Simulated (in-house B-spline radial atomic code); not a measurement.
## Binding energies in Si II (Si+)

NIST's tabulated ground configuration is [Ne] 3s2 3p1; each binding energy is the energy of the ion with one electron taken from that subshell, relaxed, less that of the parent. Method: Dirac-Hartree-Fock, average of configuration, Fermi nucleus of rms radius 3.1224 fm. Calculated with a B-spline radial code for spherical atoms. Energies include first-order Breit, QED and recoil terms.

```tsv
subshell	X-ray name	binding energy (eV)	-ε (eV)	relaxation (eV)
1s	K	1860.2	1887.2	25.6
2s	L1	172.4	177.9	5.4
3s	M1	22.41	22.87	0.46
3p	M2,3	15.7	15.93	0.23
```

Relaxation = -ε minus the binding energy without Breit, QED and recoil terms.

(1) What does it cost to remove two 1s electrons?

Results:

(1) 3906.7 eV, which is 186.3 eV more than the two single binding energies together.

Time and hardware: 15 timed runs behind this took 0.66 to 1 s of wall time each (median 0.8 s), on one thread (processor not recorded).
